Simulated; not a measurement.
`[OH][AlH][CH]=S` + `[SiH3]C[SeH]` → `[OH][AlH][CH2][SeH]` + `[SiH3]C=S`  (redistribution)

Gas-phase electronic energies from the program, PBE0-D4/def2-TZVP geometries. CBS: MP2 limit from def2 TZ/QZ plus the TZ coupled-cluster correction, frozen cores. For Se outer-core shells are correlated without core-valence functions, which leaves a few kJ/mol of doubt a bond. Scalar relativity is left out up to krypton. Each species was taken in one conformer, which may not be the lowest. Close contacts that the SMILES don't draw, and that count in the energies: Se···Al 2.72 Å in `[OH][AlH][CH2][SeH]`.

`[OH][AlH][CH]=S`:

```xyz
7

O     1.051    1.004    1.169
Al    0.880   -0.186   -0.019
C    -0.961   -0.501   -0.663
S    -2.134    0.402   -0.004
H     0.262    1.461    1.468
H     2.159   -0.951   -0.528
H    -1.258   -1.229   -1.424
```

`[SiH3]C[SeH]`:

```xyz
9

Si    0.359    0.031    1.027
C    -0.320    0.604   -0.623
Se   -1.051   -0.894   -1.648
H    -0.730   -0.562    1.841
H     0.962    1.175    1.768
H     1.413   -0.991    0.793
H    -1.167    1.275   -0.467
H     0.420    1.132   -1.225
H     0.114   -1.771   -1.465
```

`[OH][AlH][CH2][SeH]`:

```xyz
9

O     0.880   -1.989   -0.303
Al    0.736   -0.386    0.249
C    -1.080    0.251    0.489
Se   -0.880    1.197   -1.263
H     1.709   -2.362   -0.598
H     1.995    0.500    0.617
H    -1.861   -0.486    0.301
H    -1.418    0.966    1.235
H    -0.081    2.309   -0.728
```

`[SiH3]C=S`:

Z-matrix (Å, degrees):
```
Si
C 1 1.881
H 1 1.488 2 108.6
H 1 1.480 2 109.6 3 121.3
H 1 1.488 2 108.6 3 -117.3
S 2 1.611 1 123.9 3 -121.3
H 2 1.095 1 117.6 3 58.7
```

```json
{"species": "`[OH][AlH][CH]=S`", "CCSD(T)/CBS(def2) energy (Eh)": "-754.84375"}
{"species": "`[SiH3]C[SeH]`", "CCSD(T)/CBS(def2) energy (Eh)": "-2731.43590"}
{"species": "`[OH][AlH][CH2][SeH]`", "CCSD(T)/CBS(def2) energy (Eh)": "-2759.01210"}
{"species": "`[SiH3]C=S`", "CCSD(T)/CBS(def2) energy (Eh)": "-727.26865"}
```

Task: Work out ΔE.

Result: ΔE = (-2759.01210) + (-727.26865) − (-754.84375) − (-2731.43590) = -0.00110 Eh = -0.03 eV.

Largest T1 diagnostic among the species: 0.016.

From BLYP to BHLYP (50 % exact exchange), in def2-TZVPP and without D4, ΔE moves by +0.05 eV. In def2-TZVPP, CCSD(T) changes the Hartree–Fock value by −0.07 eV (the triples alone add −0.01 eV) and MP2 changes it by −0.08 eV. Leaving LDA and LC-ωPBE aside and taking each functional with its dispersion term where it has one, the values, not all of them listed here, spread over 0.10 eV, from r2SCAN-D4 to BHLYP-D4.

Wall-clock times of runs on species here (7 to 9 atoms): LC-wPBE/def2-TZVPP single point (4 runs), 2.1 to 3.6 s each; PBE0-D4/def2-TZVPP single point (4 runs), 2.4 to 3.9 s each; BHLYP-D4/def2-TZVPP single point (4 runs), 2.2 to 4.2 s each; PBE0-D4/def2-TZVP relaxation (4 runs), 23 to 46 s each; CCSD(T)/def2-TZVPP single point (4 runs), 22 s to 2.3 min each; PBE0-D4/def2-TZVP vibrational analysis (4 runs), 59 s to 2.4 min each. They ran on 2 to 4 threads of Arm Neoverse V1 (where recorded). Some hosts were shared, and the program was a development build.
